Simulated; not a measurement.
Ac78+, configuration [Ne] 3s1 (the NIST ground configuration).

All-electron calculation, scalar-relativistic Kohn-Sham, PBEsol, spin-polarised, spherical densities, finite nucleus; open shells are filled with parallel spins first (spin-orbit coupling, left out, can overturn this in heavy ions); Fermi nuclear charge, rms radius 5.6697 fm. Program: a radial shooting solver on a logarithmic mesh with Libxc functionals.

Energy parts (eV):
part                       energy
total                  -467072.90
kinetic                 569710.51
electron-nucleus      -1062036.16
Hartree                  29987.91
exchange-correlation     -4735.16

Orbitals (lengths in bohr, moments of r in powers of bohr; <r^-3> diverges for s and p1/2):
orbital  occ.  eigenvalue (eV)  <1/r>  <r^-3>       <r^4>      <r^2>
1s up       1        -114703.2  115.7       -   2.325e-07  0.0002869
1s down     1        -114696.9  115.7       -   2.326e-07  0.0002869
2s up       1        -27079.91  27.62       -  0.00003044   0.004195
2s down     1        -27073.35  27.62       -  0.00003040   0.004193
2p up       3        -23970.95  23.47   42630  0.00002617   0.003650
2p down     3        -23964.84  23.48   42640  0.00002611   0.003648
3s up       1        -11166.77  11.13       -   0.0008060    0.02345
3s down     0        -11132.96  11.14       -   0.0008050    0.02343

The highest occupied level is 3s up at -11166.8 eV. For comparison, the ionisation energy in NIST's Atomic Spectra Database is 11200 eV (theoretical). In exact Kohn-Sham theory the highest level is minus the ionisation energy, but local and semilocal functionals leave it too shallow, through self-interaction and a potential that decays too fast; potentials with the right tail come closer. Summed over all electrons, <r^2> = 0.05430 bohr^2, which gives a Langevin (diamagnetic) susceptibility term of -0.043 x 10^-6 cm^3/mol. The spin density at the nucleus is 93914 e/bohr^3 (1s 267, 2s -40, 3s 93687).

Run time: the run behind this took 0.07 s (wall time) on one thread (processor not recorded).
